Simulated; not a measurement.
Neutral arsenic, configuration [Ar] 3d9 4s0.5 4p5.5 (fractional occupations, a model configuration). Calculated with a radial shooting solver on a logarithmic mesh with Libxc functionals: scalar-relativistic Kohn-Sham, SCAN, spin-polarised, spherical densities, finite nucleus; open shells are filled with parallel spins first; meta-GGA in the generalised Kohn-Sham scheme; Fermi nuclear charge, rms radius 4.0968 fm.

X-ray form factor f0, the Fourier transform of the density (f0(0) = 33):

sin(theta)/lambda (1/angstrom)  f0 (electrons)
0.05                                    32.234
0.1                                     30.308
0.15                                    27.965
0.2                                     25.745
0.25                                    23.832
0.3                                     22.191
0.4                                     19.368
0.5                                     16.824
0.6                                     14.499
0.8                                     10.791
1                                        8.434
1.25                                     6.821
1.5                                      5.917
2                                        4.624

Cost: the calculation behind this needed 0.18 s on one thread (processor not recorded).
